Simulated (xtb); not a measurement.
xtb input:

```bash
xtb mol.xyz --gfn 2 --sp --chrg 1 --uhf 0
```
mol.xyz:
```
9

C     -0.41242515     1.13172067     0.09549684
C     -1.17432082    -0.26707102    -0.02010710
C      0.23743747    -0.10853685    -0.10731364
O      1.36600834    -0.64794088     0.00404908
H     -0.24098977     1.64340885     1.03950987
H     -0.60514458     1.78075226    -0.75351799
H     -1.76007099    -0.34683833    -0.93084648
H     -1.57583831    -0.80209227     0.83718457
H      1.34982802    -1.62838038    -0.03317929
```

Question: What final total energy does it print?

Answer: -12.50398 Eh (GFN2-xTB).
